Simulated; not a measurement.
`C[SiH](Cl)[SeH]` at its PBE0-D4/def2-TZVP geometry, where that method's forces vanish. Total charge 0; spin multiplicity 1.

```xyz
9

C     0.2687    0.4551   -1.0739
Si   -0.4025    0.2599    0.6447
Cl   -2.3558   -0.3823    0.4954
Se    0.8504   -1.1466    1.9123
H     1.2912    0.8367   -1.0355
H     0.2741   -0.5047   -1.5948
H    -0.3514    1.1516   -1.6432
H    -0.4127    1.5277    1.4101
H     0.8378   -2.1973    0.8849
```

Problem. What forces (eV/Å) does B3LYP-D4/def2-TZVPP give on these atoms? (Estimate.)

Solution. Computed: 
```
C1   0.044  0.023 -0.102
Si2  0.049  0.255  0.065
Cl3 -0.224 -0.068 -0.019
Se4  0.113 -0.090  0.133
H5  -0.052 -0.018 -0.025
H6   0.007  0.057  0.013
H7   0.045 -0.037  0.012
H8   0.006 -0.071 -0.054
H9   0.011 -0.051 -0.023
```

B3LYP here is the variant with VWN-RPA as its local correlation; programs differ in this.

Wall times of runs on this molecule (9 atoms): PBE0-D4/def2-TZVPP single point, 2.1 s; PBE0-D4/def2-TZVP vibrational analysis, 85 s. They ran on 4 threads of Intel Xeon Platinum 8581C. The hosts were shared with other jobs. The program was a development build.
